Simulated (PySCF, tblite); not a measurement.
Isomers of C4H7O2P, one GFN2-xTB conformer each. Single-point energies are computed at PBE0/pcSseg-1 (PySCF, gas phase, no added dispersion term), electronic only.

| SMILES | GFN2-xTB relative energy (kcal/mol) |
| --- | --- |
| O=C=PCCCO | 44.9 |
| C#CC[P@@](C)(=O)O | 0.0 |
| COC1=C(C)[P@@H]1=O | 42.1 |
| COCCP=C=O | 44.2 |
| C#C[P@](=O)(O)CC | 4.9 |
| CO/C=P/C(C)=O | 42.9 |

Conformers: `[O:1]=[C:2]=[P:3][CH2:4][CH2:5][CH2:6][OH:7]` with C2–P3–C4–C5 -67°, P3–C4–C5–C6 -179°, C4–C5–C6–O7 -62°, C5–C6–O7–H -60°; `[CH:1]#[C:2][CH2:3][P@@:4]([CH3:5])(=[O:6])[OH:7]` with C2–C3–P4–C5 53°, C3–P4–O7–H -120°; `[CH3:1][O:2][C:3]1=[C:4]([CH3:5])[P@@H:6]1=[O:7]` with C1–O2–C3–C4 174°; `[CH3:1][O:2][CH2:3][CH2:4][P:5]=[C:6]=[O:7]` with C1–O2–C3–C4 -164°, O2–C3–C4–P5 52°, C3–C4–P5–C6 -31°; `[CH:1]#[C:2][P@:3](=[O:4])([OH:5])[CH2:6][CH3:7]` with C2–P3–O5–H 114°, C2–P3–C6–C7 55°; `[CH3:1][O:2]/[CH:3]=[P:4]/[C:5]([CH3:6])=[O:7]` with C1–O2–C3–P4 180°, C3–P4–C5–C6 180°.

What does PBE0/pcSseg-1 give for the same structures?

```csv
SMILES,PBE0/pcSseg-1 E (Eh),PBE0/pcSseg-1 (kcal/mol),GFN2-xTB (kcal/mol),point group
C#CC[P@@](C)(=O)O,-647.89951,0.0,0.0,C1
C#C[P@](=O)(O)CC,-647.89289,4.2,4.9,C1
O=C=PCCCO,-647.87990,12.3,44.9,C1
COCCP=C=O,-647.86600,21.0,44.2,C1
CO/C=P/C(C)=O,-647.86515,21.6,42.9,Cs
COC1=C(C)[P@@H]1=O,-647.84105,36.7,42.1,C1
```

Both levels put the same isomer lowest; measured from each level's own lowest isomer, the values differ by up to 32.6 kcal/mol (O=C=PCCCO: 44.9 against 12.3). As drawn, the lowest has a C≡C bond and an O–H bond, which the highest lacks; the highest has a three-membered ring and a C=C bond outside aromatic rings, which the lowest lacks. Neighbours under 2.5 kcal/mol apart (COCCP=C=O and CO/C=P/C(C)=O) can change places with a better method, another conformer or zero-point energy.

Which frontier levels, dipoles and rotational constants go with these structures?

```
            SMILES  HOMO (eV, PBE0/pcSseg-1)  LUMO (eV)  dipole (D)      A, B, C (MHz)
 C#CC[P@@](C)(=O)O                     -7.64       0.70        2.16   3777, 1548, 1494
  C#C[P@](=O)(O)CC                     -8.19      -0.32        2.91   2387, 2190, 1551
         O=C=PCCCO                     -6.58      -1.87        1.73  3772, 1070, 913.3
         COCCP=C=O                     -6.09      -1.01        4.00   2931, 2191, 1317
     CO/C=P/C(C)=O                     -6.65      -1.80        1.68  5921, 1071, 917.4
COC1=C(C)[P@@H]1=O                     -7.31       0.13        3.59   2536, 1915, 1171
```

What happens when harmonic zero-point energies from GFN2-xTB frequencies are added?

| SMILES | ZPE (kcal/mol) | electronic (kcal/mol) | with ZPE (kcal/mol) |
| --- | --- | --- | --- |
| C#CC[P@@](C)(=O)O | 62.8 | 0.0 | 0.0 |
| C#C[P@](=O)(O)CC | 63.9 | 4.2 | 5.2 |
| O=C=PCCCO | 66.1 | 12.3 | 15.7 |
| COCCP=C=O | 66.0 | 21.0 | 24.2 |
| CO/C=P/C(C)=O | 64.6 | 21.6 | 23.4 |
| COC1=C(C)[P@@H]1=O | 63.8 | 36.7 | 37.7 |

The zero-point energies span 3.3 kcal/mol. The lowest isomer stays, but the order above it changes.

Wall times with 14 atoms in the input, where recorded: PBE0/pcSseg-1 NMR shielding in PySCF (6 runs), 17 to 76 s each. They ran on one thread of various AMD EPYC, Arm Neoverse and Intel Xeon processors (where recorded). Each time covers all that its run computed. Some hosts were shared with other jobs.
